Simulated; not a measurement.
The hassium ion Hs7+, configuration [Rn] 5f14 6d1.

Calculated with a radial shooting solver on a logarithmic mesh with Libxc functionals: Dirac Kohn-Sham, relativistic LDA (MacDonald-Vosko exchange, VWN5 correlation), spin-unpolarised, spherical densities, finite nucleus; open shells fill j = l - 1/2 first; Fermi nuclear charge, rms radius 5.97 fm (estimated from 0.836 A^(1/3) + 0.57 fm).

Energy parts (hartree):
| part | energy |
|---|---|
| total | -42702.6391 |
| kinetic | 58257.4788 |
| electron-nucleus | -115575.1318 |
| Hartree | 15115.1957 |
| exchange-correlation | -500.1818 |

Orbitals (lengths in bohr, moments of r in powers of bohr; r(max) is where P^2 peaks):
| orbital | occ. | eigenvalue (hartree) | r(max) | <r^4> | <r> |
|---|---|---|---|---|---|
| 1s1/2 | 2 | -6322.015 | 0.005857 | 8.045e-08 | 0.01059 |
| 2s1/2 | 2 | -1264.991 | 0.03738 | 9.907e-06 | 0.04345 |
| 2p1/2 | 2 | -1230.010 | 0.02502 | 5.287e-06 | 0.03412 |
| 2p3/2 | 4 | -911.6468 | 0.03626 | 0.00001403 | 0.04671 |
| 3s1/2 | 2 | -337.8951 | 0.1069 | 0.0003536 | 0.1144 |
| 3p1/2 | 2 | -321.1604 | 0.09762 | 0.0002879 | 0.1062 |
| 3p3/2 | 4 | -244.7025 | 0.1195 | 0.0005824 | 0.1286 |
| 3d3/2 | 4 | -218.6786 | 0.09050 | 0.0003523 | 0.1097 |
| 3d5/2 | 6 | -204.9013 | 0.09597 | 0.0004236 | 0.1160 |
| 4s1/2 | 2 | -96.60826 | 0.2365 | 0.006693 | 0.2457 |
| 4p1/2 | 2 | -88.54762 | 0.2309 | 0.006502 | 0.2414 |
| 4p3/2 | 4 | -67.06127 | 0.2714 | 0.01199 | 0.2830 |
| 4d3/2 | 4 | -54.49853 | 0.2572 | 0.01149 | 0.2747 |
| 4d5/2 | 6 | -50.86817 | 0.2679 | 0.01338 | 0.2860 |
| 4f5/2 | 6 | -34.24516 | 0.2199 | 0.01131 | 0.2657 |
| 4f7/2 | 8 | -33.18886 | 0.2244 | 0.01214 | 0.2710 |
| 5s1/2 | 2 | -26.38340 | 0.4734 | 0.1001 | 0.4894 |
| 5p1/2 | 2 | -22.86016 | 0.4791 | 0.1110 | 0.4992 |
| 5p3/2 | 4 | -16.86357 | 0.5567 | 0.2064 | 0.5833 |
| 5d3/2 | 4 | -11.73009 | 0.5789 | 0.2852 | 0.6226 |
| 5d5/2 | 6 | -10.85781 | 0.6018 | 0.3370 | 0.6491 |
| 6s1/2 | 2 | -7.00300 | 0.9564 | 1.872 | 1.020 |
| 6p1/2 | 2 | -5.79582 | 1.011 | 2.523 | 1.094 |
| 5f5/2 | 6 | -4.89866 | 0.6635 | 0.8723 | 0.7833 |
| 5f7/2 | 8 | -4.73046 | 0.6771 | 0.9610 | 0.8020 |
| 6p3/2 | 4 | -4.60430 | 1.198 | 4.928 | 1.297 |
| 6d3/2 | 1 | -3.14140 | 1.412 | 10.74 | 1.564 |
| 6d5/2 | 0 | -3.01572 | 1.473 | 12.46 | 1.626 |

The highest occupied level is 6d3/2 at -85.482 eV. For comparison, the ionisation energy in NIST's Atomic Spectra Database is 91.7 eV (semi-empirical). In exact Kohn-Sham theory the highest level is minus the ionisation energy, but local and semilocal functionals leave it too shallow, through self-interaction and a potential that decays too fast; potentials with the right tail come closer. The electron density at the nucleus is 2.406e+07 e/bohr^3.

Beside tabulated values, note that spin-unpolarised runs miss the spin-polarisation part of the exchange energy of open shells.

Time and hardware: the run behind this took 0.22 s on one thread (processor not recorded).
